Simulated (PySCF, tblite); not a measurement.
C4H13NO2Si2.
Structure used (GFN2-xTB), in Å, numbered top down from 1:
```xyz
22
C4H13NO2Si2 angstrom
C      3.7774   -0.6907   -0.1179
Si     2.3201    0.5249   -0.0977
N      0.9143   -0.5392   -0.2025
C     -0.2461    0.1215   -0.2227
O     -0.2413    1.3388   -0.1783
C     -1.5410   -0.6632   -0.2636
C     -1.7953   -1.2345    1.1388
O     -2.5920    0.1336   -0.6600
Si    -2.7065    1.7648   -0.6094
H      3.7456   -1.3838    0.7180
H      3.8103   -1.2770   -1.0321
H      4.7124   -0.1464   -0.0506
H      2.2333    1.2356    1.1750
H      2.3328    1.3862   -1.2752
H      0.9148   -1.5439   -0.2607
H     -1.4428   -1.4885   -0.9876
H     -1.8607   -0.4124    1.8475
H     -0.9959   -1.9087    1.4371
H     -2.7406   -1.7709    1.1412
H     -2.4988    2.3417    0.7158
H     -4.1364    1.7785   -0.9338
H     -1.9741    2.4531   -1.6676
```

Jobs on this species (22 atoms, 88 electrons) with PySCF (density fitting) and tblite. Hardware of each: one thread, Arm Neoverse V1 (aarch64), shared host. Times come from a shared host and carry two figures at best.

```json
{"level and settings": "PBE0/pcSseg-1", "work": "shieldings, charges and field gradients", "basis functions": "232", "SCF cycles": "?", "wall time": "?"}
{"level and settings": "GFN2-xTB", "work": "Hessian by finite differences", "basis functions": "–", "SCF cycles": "–", "wall time": "–"}
{"level and settings": "GFN2-xTB", "work": "L-BFGS relaxation", "basis functions": "–", "SCF cycles": "–", "wall time": "–"}
```

Question: Fill in the missing figures.

Answer: 
- PBE0/pcSseg-1; shieldings, charges and field gradients: 58 s, 14 SCF cycles
